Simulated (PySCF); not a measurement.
Vertical excitations of a molecule C5H6O2 from PySCF with TDA-M06-2X/def2-SVPD, as energy in eV (oscillator strength): 4.21 (0.002), 5.79 (0.033), 6.81 (0.031), 6.97 (0.102), 7.31 (0.025), 7.44 (0.051), 7.52 (0.012), 7.77 (0.068), 8.02 (0.010), 8.11 (0.012). Lowest triplet (TDA): 3.75 eV. Geometry: PBE0-D3(BJ)/def2-SVP. Other conformers were not sampled.

Problem. Which structure fits?
A) CC(=O)[C@H]1C=CO1
B) C=C1C[C@H](C=O)O1
C) O=CCC1=COC1
D) C#C[C@H]1O[C@@H](C)O1

Solution. A, CC(=O)[C@H]1C=CO1
